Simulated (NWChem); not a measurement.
System: Al2H6O2; SMILES of its parts [OH][AlH2].[OH][AlH2]

Output (shortened):

```
             Northwest Computational Chemistry Package (NWChem) 7.3.0
             --------------------------------------------------------

 C1  symmetry detected

                             Geometry "geometry" -> ""
                             -------------------------

 Output coordinates in angstroms (scale by  1.889725989 to convert to a.u.)

  No.       Tag          Charge          X              Y              Z
 ---- ---------------- ---------- -------------- -------------- --------------
    1 Al                  13.0000    -0.00000000    -1.42654600    -0.00000006
    2 Al                  13.0000    -0.00000000     1.42654600    -0.00000006
    3 O                    8.0000     1.22953297    -0.00000000     0.07973837
    4 H                    1.0000     2.00794840     0.00000000    -0.49512423
    5 H                    1.0000    -0.20361050    -2.18671200     1.37958809
    6 H                    1.0000     0.20361050    -2.18671300    -1.37958722
    7 O                    8.0000    -1.22953297     0.00000000    -0.07973849
    8 H                    1.0000    -2.00794840    -0.00000000     0.49512511
    9 H                    1.0000    -0.20361050     2.18671200     1.37958809
   10 H                    1.0000     0.20361050     2.18671300    -1.37958722

 Effective nuclear repulsion energy (a.u.)     222.6498532423

  pbe96 is a nonlocal functional; adding pw91lda local functional.

                                 NWChem DFT Module
                                 -----------------

 Summary of "ao basis" -> "ao basis" (spherical)
 ------------------------------------------------------------------------------
       Tag                 Description            Shells   Functions and Types
 ---------------- ------------------------------  ------  ---------------------
 Al                        def2-svpd                10       24   5s3p2d
 O                         def2-svpd                 9       23   4s3p2d
 H                         def2-svpd                 4        8   2s2p

            General Information
            -------------------
          SCF calculation type: DFT
          Wavefunction type:  closed shell.
          No. of atoms     :    10
          No. of electrons :    48
           Alpha electrons :    24
            Beta electrons :    24
          Charge           :     0
          Spin multiplicity:     1
          Use of symmetry is: off; symmetry adaption is: off
          Maximum number of iterations: 150
          AO basis - number of functions:   142
                     number of shells:    62
          Convergence on energy requested:  1.00D-06
          Convergence on density requested:  1.00D-05
          Convergence on gradient requested:  5.00D-04

              XC Information
              --------------
          PerdewBurkeErnzerhof Exchange Functional  1.000
            Perdew 1991 LDA Correlation Functional  1.000 local
           PerdewBurkeErnz. Correlation Functional  1.000 non-local

             Grid Information
             ----------------
          Grid used for XC integration:  medium
          Radial quadrature: Mura-Knowles
          Angular quadrature: Lebedev.
          Tag              B.-S. Rad. Rad. Pts. Rad. Cut. Ang. Pts.
          ---              ---------- --------- --------- ---------
          Al                  1.25       88          13.0       590
          O                   0.60       49          11.0       434
          H                   0.35       45          13.0       434
          Grid pruning is: on
          Number of quadrature shells:   544
          Spatial weights used:  Erf1

      Superposition of Atomic Density Guess
      -------------------------------------

 Sum of atomic energies:        -635.96756671

      Non-variational initial energy
      ------------------------------

 Total energy =    -637.078396
 1-e energy   =   -1324.784811
 2-e energy   =     465.056562
 HOMO         =      -0.350217
 LUMO         =       0.003674

     ---------------------------------------------
      Total Density - Mulliken Population Analysis
     ---------------------------------------------

    Atom       Charge   Shell Charges
 -----------   ------   -------------------------------------------------------
    1 Al  13    12.25   2.00  1.99  0.84  0.30 -0.02  5.93  0.59  0.45  0.15  0.02
    2 Al  13    12.25   2.00  1.99  0.84  0.30 -0.02  5.93  0.59  0.45  0.15  0.02
    3 O    8     8.67   1.99  1.09  0.65 -0.30  3.09  2.02  0.13  0.00 -0.00
    4 H    1     0.69   0.53  0.08  0.05  0.03
    5 H    1     1.19   0.72  0.47  0.01 -0.00
    6 H    1     1.19   0.72  0.47  0.01 -0.00
    7 O    8     8.67   1.99  1.09  0.65 -0.30  3.09  2.02  0.13  0.00 -0.00
    8 H    1     0.69   0.53  0.08  0.05  0.03
    9 H    1     1.19   0.72  0.47  0.01 -0.00
   10 H    1     1.19   0.72  0.47  0.01 -0.00

   convergence    iter        energy       DeltaE   RMS-Dens  Diis-err
 ---------------- ----- ----------------- --------- --------- ---------
 d= 0,ls=0.0,diis     1   -638.2785547450 -8.61D+02  2.30D-02  7.75D-01
 d= 0,ls=0.0,diis     2   -638.1224925678  1.56D-01  1.05D-02  2.45D+00
 d= 0,ls=0.0,diis     3   -638.3571885496 -2.35D-01  1.20D-03  4.10D-02
 d= 0,ls=0.0,diis     4   -638.3612625928 -4.07D-03  3.13D-04  8.40D-04
 d= 0,ls=0.0,diis     5   -638.3613674652 -1.05D-04  3.34D-05  6.82D-06
 d= 0,ls=0.0,diis     6   -638.3613682651 -8.00D-07  8.65D-06  2.81D-07

         Total DFT energy =     -638.361368265131
      One electron energy =    -1327.998322354320
           Coulomb energy =      523.273847582154
    Exchange-Corr. energy =      -56.286746735287
 Nuclear repulsion energy =      222.649853242323

 Numeric. integr. density =       47.999988362900

                       DFT Final Molecular Orbital Analysis
                       ------------------------------------

 Vector   22  Occ=2.000000D+00  E=-2.898135D-01
              MO Center=  5.5D-07, -4.8D-08, -2.3D-06, r^2= 5.9D+00
   Bfn.  Coefficient  Atom+Function         Bfn.  Coefficient  Atom+Function
  ----- ------------  ---------------      ----- ------------  ---------------
    54      0.241754   3 O  py              101      0.241754   7 O  py
     3      0.205473   1 Al s                27     -0.205473   2 Al s
    80      0.185083   5 H  s                88      0.185083   6 H  s
   127     -0.185083   9 H  s               135     -0.185083  10 H  s
    57      0.166396   3 O  py              104      0.166396   7 O  py

 Vector   23  Occ=2.000000D+00  E=-2.541551D-01
              MO Center= -4.4D-07, -2.3D-07,  3.0D-06, r^2= 6.8D+00
   Bfn.  Coefficient  Atom+Function         Bfn.  Coefficient  Atom+Function
  ----- ------------  ---------------      ----- ------------  ---------------
    80      0.232905   5 H  s                88     -0.232904   6 H  s
   127     -0.232905   9 H  s               135      0.232904  10 H  s
    11      0.181462   1 Al pz               35     -0.181462   2 Al pz
    14      0.152457   1 Al pz               38     -0.152457   2 Al pz
    81      0.130196   5 H  s                89     -0.130195   6 H  s

 Vector   24  Occ=2.000000D+00  E=-2.430413D-01
              MO Center= -1.9D-07,  2.1D-07,  1.6D-06, r^2= 6.4D+00
   Bfn.  Coefficient  Atom+Function         Bfn.  Coefficient  Atom+Function
  ----- ------------  ---------------      ----- ------------  ---------------
    80      0.225599   5 H  s                88     -0.225599   6 H  s
   127      0.225599   9 H  s               135     -0.225599  10 H  s
    52     -0.171327   3 O  s                99      0.171328   7 O  s
    55     -0.168946   3 O  pz              102     -0.168946   7 O  pz
    11      0.153320   1 Al pz               35      0.153320   2 Al pz

 Vector   25  Occ=0.000000D+00  E=-5.248416D-02
              MO Center= -3.7D-06, -1.4D-07,  7.7D-07, r^2= 8.3D+00
   Bfn.  Coefficient  Atom+Function         Bfn.  Coefficient  Atom+Function
  ----- ------------  ---------------      ----- ------------  ---------------
    59      0.457367   3 O  px              106      0.457367   7 O  px
    52      0.352502   3 O  s                99     -0.352499   7 O  s
    73     -0.236437   4 H  s               120      0.236436   8 H  s
    14      0.194945   1 Al pz               38      0.194946   2 Al pz
     9      0.192036   1 Al px               33      0.192036   2 Al px

 Vector   26  Occ=0.000000D+00  E=-3.495975D-02
              MO Center=  2.1D-06, -6.8D-08, -7.2D-07, r^2= 9.1D+00
   Bfn.  Coefficient  Atom+Function         Bfn.  Coefficient  Atom+Function
  ----- ------------  ---------------      ----- ------------  ---------------
     4      1.468265   1 Al s                28      1.468274   2 Al s
    52     -1.193574   3 O  s                99     -1.193574   7 O  s
     5     -0.887675   1 Al s                29     -0.887675   2 Al s
    51      0.239422   3 O  s                98      0.239422   7 O  s
    73      0.236442   4 H  s               120      0.236440   8 H  s

 Vector   27  Occ=0.000000D+00  E=-6.388705D-03
              MO Center= -1.9D-07, -3.7D-08, -2.3D-07, r^2= 9.9D+00
   Bfn.  Coefficient  Atom+Function         Bfn.  Coefficient  Atom+Function
  ----- ------------  ---------------      ----- ------------  ---------------
    60      0.571636   3 O  py              107     -0.571636   7 O  py
    20      0.439304   1 Al d -2             44      0.439304   2 Al d -2
    12      0.271079   1 Al px               36     -0.271079   2 Al px
    54     -0.171631   3 O  py              101      0.171631   7 O  py
     9     -0.150986   1 Al px               33      0.150986   2 Al px

     ---------------------------------------------
      Total Density - Mulliken Population Analysis
     ---------------------------------------------

[...]
```

Level: PBE/def2-SVPD. All runs use the structure optimised with B3LYP/6-31G* (spherical d).

### Question
Which NWChem input produces such a log?

### Answer
Several could match; the one computed here: the input that was run:
```
start job
memory heap 200 mb stack 900 mb global 1100 mb
geometry units angstroms noautoz
  Al     0.000000    -1.426546     0.000000
  Al     0.000000     1.426546     0.000000
  O      1.229400    -0.000000     0.081763
  H      2.008761     0.000000    -0.491817
  H     -0.205882    -2.186712     1.379251
  H      0.205882    -2.186713    -1.379250
  O     -1.229400    -0.000000    -0.081763
  H     -2.008761     0.000000     0.491818
  H     -0.205882     2.186712     1.379251
  H      0.205882     2.186713    -1.379250
end
basis spherical
  Al library def2-svpd
  O library def2-svpd
  H library def2-svpd
end
dft
  xc xpbe96 cpbe96
  iterations 150
  mulliken
end
task dft energy
```
